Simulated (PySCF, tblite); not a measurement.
C4H7ClGeO.
Cartesian coordinates in Å at the GFN2-xTB level; atoms count from 1:
```xyz
14
C4H7ClGeO angstrom
O      0.504   -0.530   -2.367
C     -0.031   -0.139   -1.371
C     -1.434   -0.277   -0.806
C     -1.030    0.730    0.279
Cl    -1.234    0.163    1.942
C      0.421    0.671   -0.198
Ge     1.584   -0.464    0.957
H     -2.246    0.020   -1.467
H     -1.635   -1.277   -0.425
H     -1.513    1.703    0.200
H      0.920    1.614   -0.418
H      0.975   -1.807    1.164
H      2.879   -0.624    0.228
H      1.837    0.217    2.261
```

Jobs on this species (14 atoms, 88 electrons) with PySCF (density fitting) and tblite. Hardware of each: one thread, Arm Neoverse V1 (aarch64) (shared host). The host was shared with other jobs, so the times are rough.

```json
{"level and settings": "PBE0/pcSseg-1", "work": "shieldings, ring-centre shieldings, charges and field gradients, density and orbital grids written", "basis functions": "185", "SCF cycles": "?", "wall time": "?"}
{"level and settings": "GFN2-xTB", "work": "Hessian by finite differences", "basis functions": "–", "SCF cycles": "–", "wall time": "–"}
{"level and settings": "PBE0/def2-SVPD", "work": "8 singlets by full TDDFT, 3 Tamm–Dancoff triplets, polarisability, density and orbital grids written", "basis functions": "224", "SCF cycles": "12", "wall time": "63 s"}
```

Fill in the missing figures.

- PBE0/pcSseg-1; shieldings, ring-centre shieldings, charges and field gradients, density and orbital grids written: 40 s, 12 SCF cycles
